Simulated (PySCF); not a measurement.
Geometry (Å), atoms numbered from 1 in this order:
```xyz
15

Ru   -0.008   -0.007    0.002
P    -0.023    0.017    2.315
H     0.696    1.029    3.003
H     0.484   -1.103    3.024
H    -1.258    0.147    3.003
P     0.008   -0.031   -2.311
H     0.668   -1.089   -2.989
H     0.601    1.052   -3.010
H    -1.222   -0.078   -3.017
C     1.905    0.000    0.015
O     3.058    0.006    0.023
C    -0.952    1.659   -0.021
O    -1.509    2.668   -0.031
C    -0.957   -1.671    0.015
O    -1.524   -2.674    0.023
```

Geometry: PBE0-D3(BJ)/def2-SVP; GIAO shifts from PySCF 2.14.0 with density-fitted response routines, gas phase, scalar relativity only through the core potential, averaged over equivalent atoms.

At PBE0/pcSseg-1 (def2-TZVP on Ru) (220 basis functions, 66 s wall time on 1 thread of an Arm Neoverse V1, shared host):
| atoms | δ (ppm) |
| --- | --- |
| P2/P6 | -128.8 |
| H3/H4/H5/H7/H8/H9 | 4.48 |
| C10/C12/C14 | 223.8 |
| O11/O13/O15 | 425.8 |

Referencing at the same level of theory: H3PO4 for ³¹P (310.13 ppm); ¹H (31.27 ppm), ¹³C (184.41 ppm) vs TMS; ¹⁷O (334.56 ppm) against H2O.

Problem. Estimate the result of repeating the calculation with wB97X-D/pcSseg-1 (def2-TZVP on Ru).

Solution. 
| atoms | δ at wB97X-D/pcSseg-1 (def2-TZVP on Ru) | change |
| --- | --- | --- |
| P2/P6 | -128.3 | +0.5 |
| H3/H4/H5/H7/H8/H9 | 4.28 | -0.20 |
| C10/C12/C14 | 224.9 | +1.1 |
| O11/O13/O15 | 424.4 | -1.4 |

Referencing at the same level of theory: ³¹P (307.18 ppm) against H3PO4; ¹H (31.38 ppm) and ¹³C (184.54 ppm) vs TMS; H2O for ¹⁷O (333.19 ppm).

The largest change is at O11/O13/O15 (oxygen bonded to C). Cost: 220 basis functions, 67 s wall time on 1 thread of an Arm Neoverse V1, shared host.

Ru is described by an effective core potential, so it has no shielding of its own here; spin–orbit effects on the atoms bonded to it, which can be large, are absent, and the values of these neighbours are rough. Unscaled 17O shifts of doubly bonded oxygen tend to come out too high, by tens of ppm or more. Experimental scales use liquid or dissolved standards, which lie at an offset from isolated H2O (liquid H2O: subtract about 36 ppm) and H3PO4.
